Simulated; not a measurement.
`C/N=C(/C)Cl` + `O[SiH2][SeH]` → `C[Se][SiH2]O` + `CC(=N)Cl`  (substitution at a C–N bond)

Isolated molecules relaxed with PBE0-D4/def2-TZVP; ΔE leaves out vibrations. CCSD(T)/CBS adds triple-zeta CCSD(T) − MP2 to the extrapolated MP2 energy (def2 sets, frozen cores). Functionals use def2-TZVPP. B3LYP here is the variant with VWN-RPA as its local correlation; programs differ in this. For Se outer-core shells are correlated without core-valence functions, which leaves a few kJ/mol of doubt a bond. Scalar relativity is left out up to krypton. One conformer a species, not always the lowest.

**Question.** Is it downhill or uphill in electronic energy at CCSD(T)/CBS, and by how much? (Estimate.)

**Answer.** Computed: Downhill: ΔE = -2.3 kcal/mol.

**Question.** What do these levels give: r2SCAN-D4, B3LYP-D4, ωB97X-V, B2PLYP, PBE, r2SCAN, B3LYP, SCS-MP2/def2-TZVPP, CCSD/def2-TZVPP, CCSD(T)/def2-TZVPP, HF/def2-QZVPP, MP2/def2-QZVPP? (Best estimate.)

**Answer.** Computed: r2SCAN-D4 -1.4, B3LYP-D4 -1.5, ωB97X-V -1.9, B2PLYP -1.7, PBE -1.1, r2SCAN -1.4, B3LYP -1.2, SCS-MP2/def2-TZVPP -2.6, CCSD/def2-TZVPP -2.5, CCSD(T)/def2-TZVPP -2.4, HF/def2-QZVPP -2.0, MP2/def2-QZVPP -2.5 kcal/mol.

Largest T1 diagnostic among the species: 0.012.

Wall times of runs on species here (7 to 11 atoms): PBE0-D4/def2-TZVPP single point (4 runs), 2.4 to 3.3 s each; PBE0-D4/def2-TZVP vibrational analysis (3 runs), 80 s to 3.1 min each. They ran on 2 to 4 threads of Arm Neoverse V1 or Arm Neoverse V2. The hosts were shared with other jobs. The program was a development build.
